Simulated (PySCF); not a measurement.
A PySCF script (with the pyscf-properties extension) for the NMR shieldings of SMILES C=CO[C@H](F)OC(F)(F)F, C$_{4}$H$_{4}$F$_{4}$O$_{2}$, on a GFN2-xTB geometry:

```python
import basis_set_exchange as bse
import numpy as np
from pyscf import gto, dft
from pyscf.prop import nmr

atoms = """
C     2.844323    0.436919    0.474704
C     1.652731   -0.114305    0.369834
O     0.970389   -0.131376   -0.835958
C    -0.322385   -0.494842   -0.786786
F    -0.705458   -0.834301   -2.031364
O    -1.108301    0.612655   -0.365398
C    -2.322021    0.357903    0.113222
F    -2.893350    1.489572    0.482828
F    -2.284535   -0.442386    1.197080
F    -3.137451   -0.249160   -0.748617
H     3.314095    0.910936   -0.366792
H     3.372018    0.419089    1.408711
H     1.141426   -0.597022    1.193944
H    -0.522160   -1.364155   -0.127573
"""
names = dict.fromkeys(["C", "O", "F", "H"], "pcSseg-1")
basis = {el: gto.basis.parse(bse.get_basis(n, elements=[el], fmt="nwchem")) for el, n in names.items()}
mol = gto.M(atom=atoms, basis=basis, charge=0, verbose=0)
mf = dft.RKS(mol, xc="PBE0")
mf.grids.level = 2
mf.grids.alignment = dft.numint.BLKSIZE   # the property module wants whole blocks of grid points
mf.conv_tol = 1e-9
mf.kernel()

calc = nmr.RKS(mf)   # GIAO
C = mf.mo_coeff
Co = C[:, mf.mo_occ > 0]
resp = mf.gen_response(singlet=True, hermi=2)
def vind(x):   # induced exchange potential for any number of trial vectors
    d = np.einsum("pi,xij,qj->xpq", C, 2 * x.reshape(-1, C.shape[1], Co.shape[1]), Co, optimize=True)
    return np.einsum("xpq,pi,qj->xij", resp(d - d.transpose(0, 2, 1)), C, Co, optimize=True).ravel()
mo1, _ = nmr.rhf.solve_mo1(calc, with_cphf=vind)
sigma = calc.kernel(mo1)
for i, s in enumerate(sigma):   # ppm
    w = np.linalg.eigvalsh((s + s.T) / 2)
    print("%2d %-2s iso %8.1f  s11 %8.1f  s22 %8.1f  s33 %8.1f" % (i, mol.atom_pure_symbol(i), w.mean(), *w))
```

Question: What does it print?

Answer: 
```
 0 C  iso     83.4  s11    -23.3  s22    105.3  s33    168.1
 1 C  iso     34.8  s11    -71.3  s22     75.7  s33    100.0
 2 O  iso    169.1  s11    119.0  s22    162.9  s33    225.2
 3 C  iso     67.7  s11     49.5  s22     67.6  s33     86.1
 4 F  iso    277.9  s11    195.8  s22    296.7  s33    341.1
 5 O  iso    150.9  s11    114.7  s22    147.1  s33    190.9
 6 C  iso     58.0  s11     53.6  s22     57.2  s33     63.1
 7 F  iso    246.5  s11    185.0  s22    204.5  s33    349.9
 8 F  iso    247.1  s11    164.2  s22    215.2  s33    361.8
 9 F  iso    241.6  s11    167.0  s22    211.2  s33    346.4
10 H  iso     26.4  s11     23.4  s22     24.9  s33     31.0
11 H  iso     26.8  s11     24.5  s22     25.9  s33     30.1
12 H  iso     25.3  s11     22.8  s22     23.7  s33     29.4
13 H  iso     25.2  s11     23.0  s22     25.7  s33     27.0
```

These numbers come from an equivalent density-fitted implementation of the same equations, which agrees with the script to about 0.01 ppm for H and up to a few tenths of a ppm for heavy atoms, so last digits may differ.

Question: Turn these shieldings into chemical shifts. References, each an isolated molecule treated in the same way: 13C (σ = 186.93 ppm), 1H (σ = 31.72 ppm) vs TMS; H2O for 17O (σ = 336.08 ppm); 19F (σ = 170.95 ppm) against CFCl3.

Answer: Averaging equivalent atoms: C 1: 152.1; C 6: 128.9; C 3: 119.2; C 0: 103.5; O 5: 185.2; O 2: 167.0; F 7/8/9: -74.1; F 4: -106.9; H 13: 6.51; H 12: 6.41; H 10: 5.27; H 11: 4.90 ppm. Unscaled 19F shifts against computed CFCl3 carry errors that often reach 10 to 50 ppm. Experimental scales use liquid or dissolved standards, which lie at an offset from isolated H2O (liquid H2O: subtract about 36 ppm).

Size and cost of the density-fitted run: 190 basis functions, 49 s wall time on 1 thread of an Arm Neoverse N1, shared host; peak memory 0.83 GiB.
